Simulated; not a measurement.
Total energies of Cu(IH)Ph (C9H9CuN2) from the program at PBE-D4/def2-TZVP, gas phase (1 Eh = 27.2114 eV = 2625.5 kJ/mol). The reference geometry is relaxed at PBE-D4/def2-SVP.

```xyz
21

Cu    0.3502    0.0687    0.2603
C     1.8334    0.3818    1.4073
N     2.9726   -0.3595    1.5641
C     3.8445    0.1754    2.4998
C     3.2393    1.3140    2.9677
N     2.0335    1.4075    2.2902
H     3.1351   -1.2146    1.0324
H     4.8046   -0.2815    2.7561
H     3.5679    2.0448    3.7122
H     1.3464    2.1510    2.4149
C    -1.1436   -0.2433   -0.8877
C    -2.2870   -0.9673   -0.4589
C    -3.3924   -1.1995   -1.2958
C    -3.3947   -0.7092   -2.6114
C    -2.2819    0.0118   -3.0734
C    -1.1845    0.2353   -2.2236
H    -2.3255   -1.3702    0.5684
H    -4.2598   -1.7675   -0.9196
H    -4.2580   -0.8877   -3.2724
H    -2.2702    0.4029   -4.1045
H    -0.3299    0.8069   -2.6261
```

```json
{"state": "charge 0 singlet", "geometry": "reference", "energy (Eh)": "-2097.78206"}
{"state": "charge 1 doublet", "geometry": "reference", "energy (Eh)": "-2097.52283"}
{"state": "charge -1 doublet", "geometry": "reference", "energy (Eh)": "-2097.75015"}
{"state": "free Cu atom (doublet)", "geometry": "–", "energy (Eh)": "-1640.24447"}
{"state": "free C atom (triplet)", "geometry": "–", "energy (Eh)": "-37.79597"}
{"state": "free N atom (quartet)", "geometry": "–", "energy (Eh)": "-54.53214"}
{"state": "free H atom (doublet)", "geometry": "–", "energy (Eh)": "-0.49962"}
```

Q: Work out the vertical ionisation energy to the doublet.

A: E(charge 1 doublet) − E(charge 0 singlet) = -2097.52283 − (-2097.78206) = 0.25923 Eh = 7.05 eV. For comparison, −ε of the highest occupied level is 4.43 eV at this level, 2.62 eV less.

Q: Work out the vertical electron affinity, to the doublet.

A: E(charge 0 singlet) − E(charge -1 doublet) = -2097.78206 − (-2097.75015) = -0.03191 Eh = -0.87 eV; negative, so the extra electron isn't bound. The basis lacks diffuse functions, which makes affinities too small.

Q: Give the fundamental gap IE − EA, the Mulliken electronegativity (IE + EA)/2 and the hardness (IE − EA)/2.

A: From the values in Eh: IE − EA = 0.25923 − (-0.03191) = 0.29114 Eh = 7.92 eV; (IE + EA)/2 = 3.09 eV; (IE − EA)/2 = 3.96 eV. The HOMO–LUMO gap of the same run is 2.91 eV, 5.01 eV smaller than the fundamental gap.

Q: What is the binding energy per atom against free atoms?

A: Atoms: 1 × (-1640.24447) + 9 × (-37.79597) + 2 × (-54.53214) + 9 × (-0.49962) = -2093.96906 Eh. Binding: -2093.96906 − (-2097.78206) = 3.81300 Eh = 103.76 eV, or 4.94 eV for each of 21 atoms (no zero-point energy, no counterpoise term).

The restricted singlet is unstable towards broken spin symmetry in Hartree–Fock (as tested in another run); at PBE-D4/def2-TZVP this wasn't settled. At PBE-D4/def2-TZVP the gap within one spin of the charge 1 doublet nearly closes, so an electron or hole may be smeared out by delocalisation error. At PBE-D4/def2-TZVP the gap within one spin of the charge -1 doublet nearly closes, so an electron or hole may be smeared out by delocalisation error. At PBE-D4/def2-TZVP the highest occupied level of the charge -1 doublet lies above zero (up to 2.61 eV). By energy differences it is unbound by 0.87 eV (vertical, to the charge 0 singlet, at PBE-D4/def2-TZVP) and held by the finite basis.

Run times: 3 timed runs behind this (PBE-D4/def2-TZVP single point; inputs of 21 atoms) needed 17 to 54 s of wall time each, on 4 threads of Intel Xeon 6975P-C. Launch command: `dft run in.yaml --threads 4 --pin off --events-out ev --progress --plain --max-ram 6963MiB`. The hosts were shared, so the times are rough. The program was a development build.
